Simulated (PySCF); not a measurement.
Structure problem from calculated spectra and properties.

Formula: C5H7FSi.

* 1H NMR: chemical shifts (computed TMS as zero) by class: 4.42 (1 H), 3.93 (3 H), 1.30 (1 H), 1.23 (1 H), 0.81 (1 H) ppm [GIAO PBE0/pcSseg-1]
* NMR, other nuclei: isotropic shieldings of nuclei other than C and H, by class: 405 (1 F), 406 (1 Si) ppm [GIAO PBE0/pcSseg-1]
* UV, first state: lowest singlet excitation: 6.33 eV (196 nm, f = 0.000) [TDDFT CAM-B3LYP/def2-SVPD]
* UV, strongest line: among the 8 lowest singlet transitions: S6 at 7.77 eV (160 nm, f = 0.082) [TDDFT CAM-B3LYP/def2-SVPD]
* 13C NMR: chemical shifts (computed TMS as zero) by class: 87.3 (1 C), 78.1 (1 C), 72.5 (1 C), 21.0 (1 C), 2.4 (1 C) ppm [GIAO PBE0/pcSseg-1]
* Rotational structure: rotational constants A, B, C: 2.630, 1.879, 1.319 GHz [GFN2-xTB]

Gas-phase values; electronic properties from PySCF, density fitting. Levels stand in brackets. Isolated species at its GFN2-xTB geometry, gas phase. NMR values are class means; diastereotopic atoms form classes of their own.

Task: Propose a structure and show how it fits.

Result: Numbering: `[CH:1]#[C:2][C@@:3]1([SiH3:4])[CH2:5][C@H:6]1[F:7]`. Its formula, C5H7FSi, gives 3 degrees of unsaturation: 1 ring and 2 π bonds in the structure found. 5 carbons fall into 5 classes; from least to most shielded: alkyne carbon [C2] (87.3 ppm), sp3 C–F carbon [C6] (78.1 ppm), terminal alkyne carbon [C1] (72.5 ppm), three-membered-ring carbon [C5] (21.0 ppm), ring sp3 carbon bound to silicon [C3] (2.4 ppm). Hydrogen classes from least to most shielded: 1 H on an sp3 C–F carbon, C6 (4.42 ppm), 3 H on an SiH3 silicon, Si4 (3.93 ppm, a mean of values up to 1.0 ppm apart in this geometry), 1 H on a three-membered-ring carbon, C5 (1.30 ppm), 1 H on a terminal alkyne carbon, C1 (1.23 ppm), 1 H on a three-membered-ring carbon, C5 (0.81 ppm). The other shieldings belong to: 405 ppm, alkyl fluorine [F7]; 406 ppm, SiH3 silicon [Si4]. The optimised geometry has point group C1 and is an asymmetric top. Structure: `C#C[C@@]1([SiH3])C[C@H]1F`. Computed isomers that give other values at the same levels: `CC#C[C@]1(F)C[SiH2]1` (13C chemical shifts (computed TMS as zero) by class: 97.4 (1 C), 84.5 (1 C), 75.5 (1 C), 13.3 (1 C), 5.6 (1 C) ppm); `C#C[Si@@H]1CC[C@H]1F` (13C chemical shifts (computed TMS as zero) by class: 107.8 (1 C), 96.0 (1 C), 87.3 (1 C), 33.1 (1 C), 7.8 (1 C) ppm); `C#C[Si@@H]1CC[C@@H]1F` (13C chemical shifts (computed TMS as zero) by class: 108.9 (1 C), 92.5 (1 C), 85.3 (1 C), 34.2 (1 C), 7.5 (1 C) ppm). The assignments are read from this structure; whether some other isomer fits the data as well wasn't checked. The mirror image fits equally.

Wall-clock times with 14 atoms in the input: PBE0/pcSseg-1 NMR shielding (4 runs), 20 to 48 s each; TDDFT CAM-B3LYP/def2-SVPD, 84 s. They ran on one thread of Arm Neoverse N1 or Arm Neoverse V1. Each time covers all that its run computed. The hosts were shared with other jobs.
